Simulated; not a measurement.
The numbers below are computed, except where a source is named.
Species: Po3+. Configuration: [Xe] 4f14 5d10 6s1 6p1 7p1 (not the ground configuration). Code: a radial shooting solver on a logarithmic mesh with Libxc functionals. Model: scalar-relativistic Kohn-Sham, r2SCAN, spin-polarised, spherical densities, finite nucleus; open shells are filled with parallel spins first (spin-orbit coupling, left out, can overturn this in heavy ions); meta-GGA in the generalised Kohn-Sham scheme; Fermi nuclear charge, rms radius 5.5628 fm.

Normalised radial functions P(r) = r R(r), r in bohr:

r	5p up	5d up
0.002157	0.0116	0.0001
0.00297	0.0193	0.0002
0.00409	0.0321	0.0006
0.005632	0.0527	0.0014
0.007757	0.0847	0.0031
0.01068	0.1318	0.0072
0.01471	0.1953	0.0160
0.02026	0.2684	0.0344
0.0279	0.3275	0.0703
0.03842	0.3241	0.1333
0.05291	0.1956	0.2271
0.07286	-0.0802	0.3305
0.1003	-0.3878	0.3739
0.1382	-0.4428	0.2488
0.1903	-0.0307	-0.0903
0.2621	0.5606	-0.4650
0.3609	0.5946	-0.5012
0.497	-0.1917	-0.0141
0.6844	-1.0600	0.6828
0.9425	-1.1893	1.0502
1.298	-0.7015	0.8999
1.787	-0.2338	0.5015
2.462	-0.0416	0.1787
3.39	-0.0030	0.0341
4.668	-0.0001	0.0030
6.429	0.0000	0.0001
8.853	0.0000	0.0000
12.19	0.0000	0.0000

5p up: eigenvalue -144.63 eV, 3 radial nodes at r = 0.0672, 0.193, 0.467 bohr, <r> = 0.921 bohr, 90 % of the charge inside 1.32 bohr. 5d up: eigenvalue -69.711 eV, 2 radial nodes at r = 0.177, 0.500 bohr, <r> = 1.16 bohr, 90 % of the charge inside 1.73 bohr.

The calculation behind this took 0.43 s (wall time) on one thread (processor not recorded).
